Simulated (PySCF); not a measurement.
Molecule: `C[O+]([AlH2-][CH]=C)C`, C4H11AlO.

Molfile (atoms numbered from 1):
```
C4H11AlO
     RDKit          3D

 17 16  0  0  0  0  0  0  0  0999 V2000
    2.9016   -0.5208   -0.2116 C   0  0  0  0  0  0  0  0  0  0  0  0
    2.0105    0.3993   -0.6171 C   0  0  0  0  0  0  0  0  0  0  0  0
    0.6080    1.1015    0.5773 Al  0  0  0  0  0  4  0  0  0  0  0  0
   -1.0116    0.1442   -0.1296 O   0  0  0  0  0  0  0  0  0  0  0  0
   -0.9557   -1.2675   -0.2737 C   0  0  0  0  0  0  0  0  0  0  0  0
   -2.3040    0.6511    0.1590 C   0  0  0  0  0  0  0  0  0  0  0  0
    3.7039   -0.9078   -0.8553 H   0  0  0  0  0  0  0  0  0  0  0  0
    2.8802   -0.9329    0.8067 H   0  0  0  0  0  0  0  0  0  0  0  0
    2.1318    0.7530   -1.6533 H   0  0  0  0  0  0  0  0  0  0  0  0
    0.6448    0.4934    2.0663 H   0  0  0  0  0  0  0  0  0  0  0  0
    0.0595    2.5952    0.3746 H   0  0  0  0  0  0  0  0  0  0  0  0
   -1.6180   -1.5802   -1.0959 H   0  0  0  0  0  0  0  0  0  0  0  0
   -1.2586   -1.7613    0.6641 H   0  0  0  0  0  0  0  0  0  0  0  0
    0.0841   -1.5239   -0.5125 H   0  0  0  0  0  0  0  0  0  0  0  0
   -2.6726    0.2474    1.1166 H   0  0  0  0  0  0  0  0  0  0  0  0
   -2.2140    1.7421    0.2263 H   0  0  0  0  0  0  0  0  0  0  0  0
   -2.9975    0.3805   -0.6525 H   0  0  0  0  0  0  0  0  0  0  0  0
  1  2  2  0
  2  3  1  0
  3  4  1  0
  4  5  1  0
  4  6  1  0
  1  7  1  0
  1  8  1  0
  2  9  1  0
  3 10  1  0
  3 11  1  0
  5 12  1  0
  5 13  1  0
  5 14  1  0
  6 15  1  0
  6 16  1  0
  6 17  1  0
M  CHG  2   3  -1   4   1
M  END
```

Geometry PBE0-D3(BJ)/def2-SVP throughout; GIAO in PySCF 2.14.0 with density-fitted response routines, gas phase, one conformer, non-relativistic; equivalent atoms averaged; basis pcSseg-1.

For orientation, PBE0 gives these absolute shieldings σ: C1 35.2, C5/C6 122.7, Al3 400.7, O4 332.9, H9 24.46, H7 24.59, H8 24.93, H10/H11 27.13, H12/H13/H14/H15/H16/H17 27.71 ppm.

A run gave: C1 32.8, C5/C6 116.5, Al3 383.7, O4 320.0, H9 24.37, H7 24.47, H8 24.86, H10/H11 26.90, H12/H13/H14/H15/H16/H17 27.61 ppm (absolute shieldings σ).

Which functional was used in that run?
A. wB97X-D
B. CAM-B3LYP
C. OPBE
D. PBE
E. LC-wPBE

Answers

D. Al3 tells them apart best: PBE gives 383.7, OPBE gives 410.2, LC-wPBE gives 404.4, wB97X-D gives 406.1, CAM-B3LYP gives 396.7 ppm.

Wall-clock times with 17 atoms in the input: PBE/pcSseg-1 NMR shielding, 19 s; OPBE/pcSseg-1 NMR shielding, 19 s; CAM-B3LYP/pcSseg-1 NMR shielding, 26 s; wB97X-D/pcSseg-1 NMR shielding, 26 s; PBE0/pcSseg-1 NMR shielding, 29 s; LC-wPBE/pcSseg-1 NMR shielding, 36 s. They ran on one thread (processor not recorded). The times give a sense of scale, and aren't a controlled comparison.
